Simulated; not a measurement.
**Redistribution: CBr3F + C5H10 → CHBr2F + C5H9Br**

Species: CBr3F (tribromofluoromethane) `FC(Br)(Br)Br`, singlet; C5H10 `C1CCCC1`, singlet; CHBr2F (dibromofluoromethane) `FC(Br)Br`, singlet; C5H9Br (bromocyclopentane) `BrC1CCCC1`, singlet. The partners trade Br for H; both sit on C, so the bond types are kept.

Shapes, held fixed at every level: PBE0-D4/def2-TZVP. Flexible molecules stand in one conformer, not always the lowest. Programs: an electronic-structure code. Electronic energies: no zero-point or thermal term.

(1) Estimate ΔE of this reaction.

Answers

(1) The highest level, CCSD(T)/def2-TZVPP, gives ΔE = -50.3 kJ/mol; the levels span -53.2 to -38.6. The column of differences is taken from that level and isn't an error. No measured value is set beside it here. Relativity is left out for Br. Outer-core shells of Br are correlated in most correlated rows, in sets that cover them unevenly.

```tsv
level	kind	ΔE (kJ/mol)	less CCSD(T)/def2-TZVPP
PBE-D4/def2-TZVPP	GGA	-38.6	+11.7
r2SCAN-D4/def2-TZVPP	meta-GGA	-43.5	+6.8
BHLYP-D4/def2-TZVPP	global hybrid	-51.6	-1.3
wB97M-V/def2-TZVPP	range-separated hybrid	-45.4	+4.9
wB97X-V/def2-TZVPP	range-separated hybrid	-47.2	+3.1
CCSD/def2-SVP	coupled cluster or CI	-47.5	+2.8
CCSD/def2-TZVPP	coupled cluster or CI	-53.2	-2.9
CCSD(T)/def2-TZVPP	coupled cluster or CI	-50.3	0.0
```

Time and hardware: 31 timed runs behind this (inputs of 5 to 15 atoms) needed 1.5 s to 12 min of wall time each (median 7 s), on 2 to 4 threads of various AMD EPYC and Arm Neoverse processors, plus one NVIDIA H100 GPU for 8 of the runs. The hosts and some GPUs were shared, so the times are rough. The program was a development build.
